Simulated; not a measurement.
Values are calculated unless marked as measured or tabulated.
The mendelevium ion Md5+, 96 electrons, occupied as [Rn] 5f10.

Code: a radial shooting solver on a logarithmic mesh with Libxc functionals. Model: scalar-relativistic Kohn-Sham, r2SCAN, spin-polarised, spherical densities, finite nucleus; open shells are filled with parallel spins first (spin-orbit coupling, left out, can overturn this in heavy ions); meta-GGA in the generalised Kohn-Sham scheme; Fermi nuclear charge, rms radius 5.89 fm (estimated from 0.836 A^(1/3) + 0.57 fm).

Energy parts (hartree):
| part | energy |
|---|---|
| total | -35607.2043 |
| kinetic | 43755.4086 |
| electron-nucleus | -91640.5870 |
| Hartree | 12836.4683 |
| exchange-correlation | -558.4941 |

Orbitals (lengths in bohr, moments of r in powers of bohr):
orbital  occ.  eigenvalue (hartree)      <r>
1s up       1             -5381.335  0.01181
1s down     1             -5381.335  0.01181
2s up       1             -1047.684  0.04949
2s down     1             -1047.684  0.04949
2p up       3             -838.5234  0.04751
2p down     3             -838.5229  0.04751
3s up       1             -274.6854   0.1280
3s down     1             -274.6494   0.1280
3p up       3             -217.6804   0.1346
3p down     3             -217.6416   0.1345
3d up       5             -175.0878   0.1232
3d down     5             -175.0580   0.1231
4s up       1             -75.80172   0.2746
4s down     1             -75.78578   0.2747
4p up       3             -57.20392   0.2999
4p down     3             -57.19485   0.2999
4d up       5             -40.89176   0.3100
4d down     5             -40.87945   0.3100
4f up       7             -24.53750   0.2995
4f down     7             -24.50855   0.2995
5s up       1             -19.50307   0.5579
5s down     1             -19.40909   0.5566
5p up       3             -13.55889   0.6320
5p down     3             -13.43112   0.6305
5d up       5              -7.91375   0.7245
5d down     5              -7.76709   0.7237
5f up       7              -2.67866   0.9614
5f down     3              -2.54194   0.9733
6s up       1              -4.68913    1.184
6s down     1              -4.58983    1.195
6p up       3              -3.15440    1.433
6p down     3              -3.09263    1.448

The highest occupied level is 5f down at -69.170 eV. The electron density at the nucleus is 1.495e+07 e/bohr^3 (large components only). The spin density at the nucleus is -11.3 e/bohr^3 (1s 0.1, 2s -2.5, 3s -43.3, 4s 55.3, 5s -144.8, 6s 123.9).

Run time: the calculation behind this took 0.46 s on one thread (processor not recorded).
